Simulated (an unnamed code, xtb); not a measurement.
# CBCl2F3: 3 structures ranked

3 gas-phase structures of CBCl2F3, from a drawn sample of its isomers (lower ones may exist). Each was relaxed with GFN2-xTB; where two conformers were screened, the lower at r2SCAN-D4/def2-SVP is listed:

A. `FC(F)(F)B(Cl)Cl`, a singlet
B. `FB(F)C(F)(Cl)Cl`, a singlet
C. `FB(Cl)C(F)(F)Cl`, a singlet

**Question.** Estimate their order in r2SCAN-D4/def2-SVP energy at these geometries, lowest first.

**Answer.** Calculated order at r2SCAN-D4/def2-SVP: B (0.0), C (32.7), A (56.0) kJ/mol.

Energies above the lowest of each column, in kJ/mol; the last columns are at PBE0-D4/def2-SVP geometries:

| structure | GFN2-xTB | HF/STO-3G | r2SCAN-D4/def2-SVP | PBE0-D4/def2-SVP | CCSD(T)/def2-SVP + ΔMP2/def2-TZVPP |
| --- | --- | --- | --- | --- | --- |
| B | 0.0 | 0.0 | 0.0 | 0.0 | 0.0 |
| C | 37.2 | 40.5 | 32.7 | 29.4 | 46.6 |
| A | 55.3 | 106.7 | 56.0 | 46.8 | 75.1 |

Every level run on B puts it lowest or level with the lowest. Flexible structures stand in one conformer each, not always the lowest. The ΔMP2 step shifts differences by up to 25.3 kJ/mol, which makes them less sure. ΔMP2 is the change of the MP2 energy from the smaller to the larger basis.

Programs: unnamed code, xtb 6.7.1.

Wall-clock times with 7 atoms in the input: unnamed code (18 runs), 0.32 to 88 s each. They ran on 2 threads of Intel Xeon Platinum 8259CL (Skylake/Cascade Lake). The times give a sense of scale. The hosts were shared, and the unnamed code was a development build.
